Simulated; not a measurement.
Coulomb parameter of the 5f shell of neutral uranium in the model configuration [Rn] 5f1 6d1 7s2 7p2, as a second difference U = [E(n + 0.25) + E(n - 0.25) - 2 E(n)] / (0.25)^2 with all orbitals relaxed. "Bare": the charge of the atom changes with n. "Screened": the 7p shell takes up the change at fixed total charge, which measures U(5f,5f) + U(7p,7p) - 2 U(5f,7p). Calculated with a radial shooting solver on a logarithmic mesh with Libxc functionals: Dirac Kohn-Sham, PBE, spin-unpolarised, spherical densities, point nucleus; open shells are shared between the two j in proportion to 2j + 1.

| case | configuration | E - E(n) (eV) |
|---|---|---|
| start | [Rn] 5f1 6d1 7s2 7p2 | 0.000 |
| bare +0.25 | [Rn] 5f1.25 6d1 7s2 7p2 | -3.344 |
| bare -0.25 | [Rn] 5f0.75 6d1 7s2 7p2 | 4.041 |
| screened +0.25 | [Rn] 5f1.25 6d1 7s2 7p1.75 | -2.782 |
| screened -0.25 | [Rn] 5f0.75 6d1 7s2 7p2.25 | 3.122 |

U(bare) = 11.150 eV, U(screened by 7p) = 5.452 eV. The step up makes a negative ion, whose loosely bound charge lowers the bare value.

Timing: 5 timed runs behind this needed 0.23 to 0.25 s of wall time each (median 0.24 s), on one thread of Arm Neoverse V2. The hosts were shared with other jobs.
